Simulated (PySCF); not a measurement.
C2H7AlO, charge +1, doublet, at a GFN2-xTB geometry (such geometries of metal compounds can be far from the true shape) (a state made from the parent by changing its charge; the spin is typed, not shown lowest). Base run: DF-SVWN5/aug-cc-pVDZ in PySCF.

The PySCF input:
```python
from pyscf import gto, scf, dft
import numpy

mol = gto.Mole()
mol.atom = '''
    Al    0.12779689   -0.03052487    0.08588032
    C    -1.51252269   -1.23402075   -0.00667546
    H    -1.27322400   -2.04556439   -0.69582901
    H    -2.36258910   -0.64733562   -0.35584040
    H    -1.66268311   -1.61638550    1.00500495
    C    -0.10781616    1.62104602   -1.08220245
    H     0.86563295    1.80676454   -1.54062769
    H    -0.38685379    2.44208149   -0.41975372
    H    -0.88151238    1.42220395   -1.82421624
    O     1.44302723   -0.34467359    0.96972339
    H     2.21768508   -0.52970412    1.49029835
'''
mol.basis = 'aug-cc-pvdz'
mol.charge = 1
mol.spin = 1
mol.verbose = 4
mol.build()
print('smallest overlap eigenvalue', numpy.linalg.eigvalsh(mol.intor('int1e_ovlp'))[0])

mf = dft.UKS(mol)
mf.xc = 'lda,vwn'
mf = mf.density_fit(auxbasis='def2-universal-jkfit')
mf.kernel()
```

Variants of this job, named by their change:

```tsv
change	ΔE vs base (mEh)	basis functions	orbitals kept	SCF cycles	outcome
base	0.000	159	159	12	converged
remove_linear_dep_ threshold = 1e-8	0.000	159	159	12	converged
cart = on	-9.716	167	167	12	converged
remove_linear_dep_ threshold = 1e-3	-	159	-	50	not converged
remove_linear_dep_ threshold = 1e-4	0.000	159	159	12	converged
remove_linear_dep_ threshold = 1e-2	-	159	-	50	not converged
remove_linear_dep_ threshold = 1e-6	0.000	159	159	12	converged
remove_linear_dep_ threshold = 1e-5	0.000	159	159	12	converged
```

Open shells are given as the SCF converged; they aren't shown to be the lowest states, and a large step between rows can be another state.
